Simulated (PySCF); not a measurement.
Compound: Cu(PH3)(SMe), CH6CuPS (singlet state).
Geometry (PBE0-D3(BJ)/def2-SVP, Å), atoms numbered from 1 in this order:
```
atom  x, y, z in Å
Cu1    0.3204   -0.7360    0.1853
P2     0.3287   -0.7716    2.3798
H3     0.9796    0.2650    3.0997
H4     0.9185   -1.8717    3.0555
H5    -0.9009   -0.7483    3.0902
S6     0.3374   -0.7644   -1.9662
C7    -0.3551    0.8778   -2.3754
H8    -1.3820    1.0049   -2.0008
H9    -0.3869    0.9655   -3.4717
H10    0.2649    1.7021   -1.9920
```

The closed-shell ground state was solved at several levels (PySCF, density fitting, gas phase, non-relativistic).

```
                         level  basis functions  total energy (Eh)  HOMO (eV)  LUMO (eV)  gap (eV)  dipole (D)
           CAM-B3LYP/def2-SVPD              153         -2421.4259      -6.58      -0.07      6.51        7.29
 PBE/pcSseg-1 (pcSseg-2 on Cu)              168         -2421.2047      -4.18      -1.48      2.70        6.39
PBE0/pcSseg-1 (pcSseg-2 on Cu)              168         -2421.2564      -5.20      -0.66      4.54        7.18
```

(1) Estimate the row for B3LYP/pcSseg-1 (pcSseg-2 on Cu), a basis of 168 functions; the other rows only guide the guess.

(2) Over all these levels, which gives the widest orbital gap and which the narrowest?

(3) In the pcSseg-1 (pcSseg-2 on Cu) basis, how does the gap go with the fixed share of exact exchange?

(4) How far do the dipole and the HOMO energy spread over the levels?

Results:

(1) Total energy -2421.9242 Eh, HOMO -4.98 eV, LUMO -0.86 eV, gap 4.12 eV, dipole 6.92 D.

(2) CAM-B3LYP/def2-SVPD (range-separated hybrid) has the widest, 6.51 eV, and PBE/pcSseg-1 (pcSseg-2 on Cu) (GGA) the narrowest, 2.70 eV. Functional and basis both differ between the two, so the spread mixes both effects.

(3) PBE (0 %) 2.70 eV; B3LYP (20 %) 4.12 eV; PBE0 (25 %) 4.54 eV. Each rise in the share widens the gap here.

(4) The dipole runs from 6.39 to 7.29 D (mean 6.95 D) and the HOMO from -6.58 to -4.18 eV.

Wall-clock times with 10 atoms in the input: B3LYP/pcSseg-1 Cu:pcSseg-2 NMR shielding, 18 s; PBE/pcSseg-1 Cu:pcSseg-2 NMR shielding, 30 s; PBE0/pcSseg-1 Cu:pcSseg-2 NMR shielding, 36 s; TDDFT CAM-B3LYP/def2-SVPD, 1.7 min. They ran on one thread of Arm Neoverse V1. This isn't a like-for-like benchmark. The hosts were shared with other jobs.
